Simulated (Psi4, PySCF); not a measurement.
Relaxed torsion scan: C11H7F3S, SMILES FC(c1ccccc1-c1sccc1)(F)F. Scanned: dihedral C5–C10–C11–S15; all other coordinates were relaxed at GFN2-xTB. Points at φ and −φ are mirror images. Heavy atoms are numbered in the order of the SMILES FC(F)(F)c1ccccc1-c1cccs1, hydrogens after them in the order of the atoms that carry them; the mirror image has the same energies with the sign of each dihedral reversed.

- RMP2/3-21G = restricted MP2 (frozen core)/3-21G // GFN2-xTB in PySCF
- PBE/def2-SVP // GFN2-xTB (Psi4)
- PBE-D3(BJ)/def2-SVP // GFN2-xTB (Psi4)

Energies relative to the lowest point of each profile, in kJ/mol:

```json
[
 {"φ / °": "-160", "RMP2/3-21G": "5.8", "PBE/def2-SVP": "3.9"},
 {"φ / °": "-140", "RMP2/3-21G": "0.4", "PBE/def2-SVP": "0.0"},
 {"φ / °": "-120", "RMP2/3-21G": "0.0", "PBE/def2-SVP": "1.6"},
 {"φ / °": "-80", "RMP2/3-21G": "4.1", "PBE/def2-SVP": "8.3"},
 {"φ / °": "-60", "RMP2/3-21G": "2.7", "PBE/def2-SVP": "5.6"},
 {"φ / °": "-40", "RMP2/3-21G": "6.9", "PBE/def2-SVP": "7.3"},
 {"φ / °": "20", "RMP2/3-21G": "17.7", "PBE/def2-SVP": "14.4"},
 {"φ / °": "40", "RMP2/3-21G": "6.9", "PBE/def2-SVP": "7.3"},
 {"φ / °": "60", "RMP2/3-21G": "2.7", "PBE/def2-SVP": "5.6"},
 {"φ / °": "80", "RMP2/3-21G": "4.1", "PBE/def2-SVP": "8.3"},
 {"φ / °": "100", "RMP2/3-21G": "0.8", "PBE/def2-SVP": "5.8"},
 {"φ / °": "180", "RMP2/3-21G": "13.6", "PBE/def2-SVP": "7.9"}
]
```

Task: What does PBE-D3(BJ)/def2-SVP give at the same points?

Result: -160: 4.0; -140: 0.0; -120: 1.5; -80: 8.3; -60: 5.5; -40: 7.1; 20: 14.3; 40: 7.1; 60: 5.5; 80: 8.3; 100: 5.6; 180: 8.3 (kJ/mol).
